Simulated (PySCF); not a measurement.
ClGe₂H₅, SMILES [Cl][GeH2][GeH3]. Atoms are numbered in the order given.

```xyz
8

Cl    -0.9447     2.0362     0.0000
Ge     0.7186     0.6307     0.0000
Ge    -0.2684    -1.5791     0.0000
H      1.5479     0.9331    -1.2604
H      1.5479     0.9331     1.2604
H     -1.1383    -1.7395     1.2564
H     -1.1383    -1.7395    -1.2564
H      0.8352    -2.6532     0.0000
```
Charge 0, spin multiplicity 1.

Geometry optimised at PBE0-D3(BJ)/def2-SVP. This is a generated structure with no PubChem entry under its InChIKey; it may be hypothetical.

Method: CAM-B3LYP/def2-TZVPD in PySCF.

ESP charges are fitted to the potential on shells at 1.4 to 2.0 van der Waals radii. Atomic charges (e):

```
atom  meta-Löwdin  ESP fit
----  -----------  -------
Cl1         -0.33    -0.21
Ge2          0.41     0.18
Ge3          0.17     0.12
H4          -0.05    -0.01
H5          -0.05    -0.01
H6          -0.04    -0.02
H7          -0.04    -0.02
H8          -0.05    -0.03
```
